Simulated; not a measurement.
Reactions of `C=C(C)C(C)C`.

Calculated with an electronic-structure code (gas phase, PBE0-D4/def2-TZVP geometries, no zero-point term in ΔE). CBS: MP2 limit from def2 TZ/QZ plus the TZ coupled-cluster correction, frozen cores. This one scheme is used for every species. DFT in def2-TZVPP. def2 core potentials past Kr. For In, Se outer-core shells are correlated without core-valence functions, which leaves a few kJ/mol of doubt a bond. Scalar relativity is left out up to krypton. One conformer a species, not always the lowest.

| reaction | B2PLYP (kJ/mol) | r2SCAN-D4 (kJ/mol) | CCSD(T)/CBS(def2) (kJ/mol) |
| --- | --- | --- | --- |
| `C=C(C)C(C)C` + H₂Se → `C=C(C)[SeH]` + propane | 2 | 5 | 10 |
| `C=C(C)C(C)C` + `[NH2][InH][Cl]` → `CC(C)[NH][InH][Cl]` + propene | 30 | 32 | 31 |
| `C=C(C)C(C)C` + H₂ → `C=CC(C)C` + CH₄ | -64 | -57 | -56 |
| `C=C(C)C(C)C` → `C=C(CC)CC` | 4 | 5 | 5 |
| `C=C(C)C(C)C` → `C=CC(C)(C)C` | 6 | 6 | 2 |
| `C=C(C)C(C)C` + H₂ → `C=C(C)CC` + CH₄ | -74 | -68 | -64 |
| `C=C(C)C(C)C` + CH₃OH → `C=C(C)OC` + propane | -6 | -9 | 7 |
| `C=C(C)C(C)C` + `OC1=NCN1` → `CN1CN=C1O` + `C=C(C)CC` | 16 | 19 | 23 |
| `C=C(C)C(C)C` → `CC/C=C/CC` | 1 | 5 | 7 |
| `C=C(C)C(C)C` → `CCC=C(C)C` | -6 | -5 | -1 |

Largest T1 diagnostic: 0.014, for `[NH2][InH][Cl]`.

Wall-clock times of runs on species here: PBE0-D4/def2-TZVP vibrational analysis (11 runs), 0.15 s to 3.6 min each. They ran on 2 to 4 threads of AMD EPYC 7R13 or Arm Neoverse V1 (where recorded). Some shared hosts; development build.
